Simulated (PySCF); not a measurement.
Geometry (Å), atoms numbered from 1 in this order:
```xyz
13

In    1.235    2.079    0.774
H     2.976    2.103    0.801
H     0.375    3.591    0.705
C     0.146    0.190    0.765
C    -0.193   -0.295   -0.646
C    -0.963   -1.610   -0.657
H    -0.780    0.323    1.350
H     0.751   -0.567    1.291
H     0.732   -0.419   -1.238
H    -0.785    0.470   -1.180
H    -1.917   -1.513   -0.115
H    -1.191   -1.941   -1.683
H    -0.386   -2.410   -0.167
```

Geometry: PBE0-D3(BJ)/def2-SVP; GIAO shifts from PySCF, gas phase, scalar relativity only through the core potential, averaged over equivalent atoms.

At KT2/pcSseg-1 (def2-TZVP on In) (146 basis functions, 14 s wall time on 1 thread of an x86-64 server CPU, shared host):
```tsv
atoms	δ (ppm)
H2/H3	6.92
H9/H10	1.48
H7/H8	1.35
H11/H12/H13	1.08
C4	26.6
C6	22.3
C5	21.8
```

Scale: 1H (σ = 31.18 ppm), 13C (σ = 183.22 ppm) vs TMS (reference shieldings calculated alike).

Q: Estimate the result of repeating the calculation with PBE0/pcSseg-1 (def2-TZVP on In).

A: 
| atoms | δ at PBE0/pcSseg-1 (def2-TZVP on In) | change |
| --- | --- | --- |
| H2/H3 | 6.54 | -0.38 |
| H9/H10 | 1.36 | -0.12 |
| H7/H8 | 1.10 | -0.25 |
| H11/H12/H13 | 1.07 | -0.01 |
| C4 | 21.9 | -4.7 |
| C6 | 21.9 | -0.4 |
| C5 | 20.2 | -1.6 |

Referencing at the same level of theory: 1H (σ = 31.27 ppm) and 13C (σ = 184.41 ppm) against TMS.

The largest change is at C4 (carbon bonded to C, In, 2 H). Cost: 146 basis functions, 8.1 s wall time on 1 thread of an x86-64 server CPU, shared host. The order of the carbon signals is the same at both levels.

In is described by an effective core potential, so it has no shielding of its own here; spin–orbit effects on the atoms bonded to it, which can be large, are absent, and the values of these neighbours are rough.
